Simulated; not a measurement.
Es II, configuration [Hg] 5f11 6p5.75 7s1 6d0.25 (fractional occupations, a model configuration). Method: scalar-relativistic Kohn-Sham, LDA (Slater exchange, VWN5 correlation), spin-unpolarised, spherical densities, finite nucleus; Fermi nuclear charge, rms radius 5.85 fm (estimated from 0.836 A^(1/3) + 0.57 fm); computed with a radial shooting solver on a logarithmic mesh with Libxc functionals.

Local quantities along the radius. ELF = 1/(1 + alpha^2) is the electron localisation function; alpha = (tau - tau_W)/tau_unif compares the Pauli kinetic energy density with that of the uniform gas; -r V(r) is the screened charge that the Kohn-Sham potential presents (atomic units). tau is taken from the large components.

r (bohr)     ELF    alpha  -r V(r)
0.0007001  1.000  0.01666    98.50
0.0009565  1.000  0.01944    98.30
0.001317   0.999  0.02369    98.03
0.001814   0.999  0.03039    97.66
0.002478   0.998  0.04129    97.17
0.003413   0.996  0.06159    96.49
0.0047     0.990   0.1026    95.58
0.00642    0.965   0.1918    94.41
0.008842   0.853   0.4147    92.86
0.01218    0.545   0.9129    90.84
0.01663    0.338    1.399    88.33
0.02291    0.469    1.065    85.09
0.0313     0.711   0.6375    81.15
0.0431     0.703   0.6503    76.24
0.05935    0.403    1.217    70.36
0.08108    0.449    1.108    63.71
0.1117     0.700   0.6546    56.02
0.1538     0.441    1.126    47.71
0.2101     0.429    1.153    39.28
0.2893     0.713   0.6339    30.80
0.3984     0.399    1.228    23.25
0.5443     0.456    1.091    16.87
0.7496     0.610   0.7997    11.31
1.032      0.437    1.135    7.138
1.41       0.498    1.004    4.497
1.942      0.401    1.223    2.940
2.674      0.138    2.502    2.127
3.654      0.119    2.723    1.746
5.032      0.193    2.043    1.516
6.929      0.034    5.370    1.296
9.466      0.000    60.54    1.119

On this mesh the ELF has minima near r = 0.017, 0.070, 0.18, 0.46, 1.0, 3.1 bohr, which separate the shells, and maxima near 0.037 (0.75), 0.11 (0.70), 0.29 (0.71), 0.64 (0.62), 1.4 (0.50), 5.0 (0.19).

The calculation behind this took 0.28 s of wall time on one thread (processor not recorded).
